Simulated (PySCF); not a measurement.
Cards and structures have been mixed up. Pair them.

Structures:
1. `O=[N+]([O-])c1cccc(C)c1`
2. `CCOC(=O)C(F)(F)F`
3. `CC(C)C1=NSC=C1`
4. `[I][Be][I]`
5. `CCC/C(C)=C/CF`

Card P (geometry PBE0-D3(BJ)/def2-SVP):
- Rotational constants A, B, C: 3.174, 1.010, 0.951 GHz
- Static isotropic polarisability (CAM-B3LYP/def2-SVPD): 58.3 au
- Dipole moment (CAM-B3LYP/def2-SVPD): 3.26 D
- Point group: C1
- Lowest triplet excitation (Tamm–Dancoff) (TDA CAM-B3LYP/def2-SVPD): 5.18 eV
- Vertical ionisation energy (ΔSCF CAM-B3LYP/def2-SVPD): 11.51 eV

Card Q (geometry PBE0-D3(BJ)/def2-SVP):
* Rotational constants A, B, C: 4.701, 0.760, 0.694 GHz
* Static isotropic polarisability (wB97X-D/def2-SVPD): 89.2 au
* Point group: C1
* Strongest line among the 10 lowest singlet transitions (TDDFT wB97X-D/def2-SVPD): S1 at 6.95 eV (178 nm, f = 0.516)
* Core binding energies (ΔSCF SCAN, pcX-2 on the ionised atom, pcseg-1 elsewhere, spin-free X2C): C1s 289.9, C1s 290.5, C1s 290.6, C1s 290.6, C1s 290.6, C1s 290.8, C1s 292.8, F1s 691.9 eV
* HOMO energy (wB97X-D/def2-SVPD): -8.97 eV
* Dipole moment (wB97X-D/def2-SVPD): 2.57 D

Card R (geometry PBE0-D3(BJ)/def2-SVP):
- Rotational constants A, B, C: 3.927, 1.072, 1.030 GHz
- Static isotropic polarisability (PBE0/def2-SVPD): 95.0 au
- 13C chemical shifts (computed TMS as zero) by class (GIAO HF/pcSseg-1): 187.4 (1 C), 167.7 (1 C), 122.7 (1 C), 31.2 (1 C), 22.9 (2 C) ppm
- Point group: Cs
- Strongest line among the 10 lowest singlet transitions (TDDFT PBE0/def2-SVPD): S1 at 5.63 eV (220 nm, f = 0.164)
- Lowest triplet excitation (Tamm–Dancoff) (TDA PBE0/def2-SVPD): 4.16 eV
- Lowest singlet excitation (TDDFT PBE0/def2-SVPD): 5.63 eV (220 nm, f = 0.164)

Card S (geometry PBE0-D3(BJ)/def2-SVP):
* Rotational constants A, B, C: 2.680, 0.988, 0.725 GHz
* Static isotropic polarisability (CAM-B3LYP/def2-SVPD): 98.2 au
* Lowest singlet excitation (TDDFT CAM-B3LYP/def2-SVPD): 4.07 eV (304 nm, f = 0.001)
* Dipole moment (CAM-B3LYP/def2-SVPD): 5.05 D
* Vertical ionisation energy (ΔSCF CAM-B3LYP/def2-SVPD): 9.64 eV
* Isotropic shieldings of nuclei other than C and H, by class (GIAO KT3/pcSseg-1): -94 (1 N), -238 (2 O) ppm
* HOMO energy (CAM-B3LYP/def2-SVPD): -8.99 eV

Card T (geometry PBE0-D3(BJ)/def2-SVP):
* Rotational constant B (linear): 0.424 GHz
* Static isotropic polarisability (wB97X-D/def2-SVPD): 86.8 au
* Lowest singlet excitation (TDDFT wB97X-D/def2-SVPD): 5.74 eV (216 nm, f = 0.000)
* HOMO energy (wB97X-D/def2-SVPD): -9.71 eV
* Vertical ionisation energy (ΔSCF wB97X-D/def2-SVPD): 10.07 eV
* Point group: D∞h

All species are isolated and taken at one optimised geometry (atoms past krypton carry core potentials, spin–orbit coupling is left out); the electronic structure was computed with PySCF and density fitting. NMR classes are plain means over equivalent atoms (diastereotopic ones count apart unless rotation or inversion swaps them), as if these changed places fast.

Question: Which card belongs to which structure?

Answer: P = 2, Q = 5, R = 3, S = 1, T = 4. What ties each card to its structure:
- 1 (card S), C7H7NO2, monoisotopic mass 137.0 u, 10 heavy atoms: an asymmetric top with C = 0.725 GHz; polarisability 98.2 au for 72 electrons; dipole 5.05 D.
- 2 (card P), C4H5F3O2, monoisotopic mass 142.0 u, 9 heavy atoms: an asymmetric top with C = 0.951 GHz; polarisability 58.3 au for 72 electrons; dipole 3.26 D.
- 3 (card R), C6H9NS, monoisotopic mass 127.0 u, 8 heavy atoms: 6 C in 5 classes; point group Cs; the least shielded carbon (187.4 ppm) is a substituted aromatic carbon; an asymmetric top with C = 1.030 GHz, the highest such constant on the cards; polarisability 95.0 au for 68 electrons.
- 4 (card T), BeI2, monoisotopic mass 262.8 u, 3 heavy atoms: point group D∞h; a linear rotor with B = 0.424 GHz, the lowest such constant on the cards; polarisability 86.8 au for 110 electrons.
- 5 (card Q), C7H13F, monoisotopic mass 116.1 u, 8 heavy atoms: core lines of C and F; an asymmetric top with C = 0.694 GHz; polarisability 89.2 au for 64 electrons; dipole 2.57 D.

Cost: 13 timed runs behind this (inputs of 3 to 21 atoms) took 7 s to 5.9 min of wall time each (median 2.2 min), on one thread of Arm Neoverse V1 or Arm Neoverse V2 (where recorded). Of these: HF/pcSseg-1 NMR shielding (17 atoms), 13 s; KT3/pcSseg-1 NMR shielding (17 atoms), 40 s; TDDFT wB97X-D/def2-SVPD (2 runs, 3 to 21 atoms), 8.8 s to 2.2 min each; PBE0-D3(BJ)/def2-SVP geometry optimisation (5 runs, 3 to 21 atoms), 7 s to 5.9 min each; TDDFT PBE0/def2-SVPD (17 atoms), 3.8 min; TDDFT CAM-B3LYP/def2-SVPD (2 runs, 14 to 17 atoms), 4 to 4.9 min each. Each time covers all that its run computed. Some hosts were shared, so the times are rough.
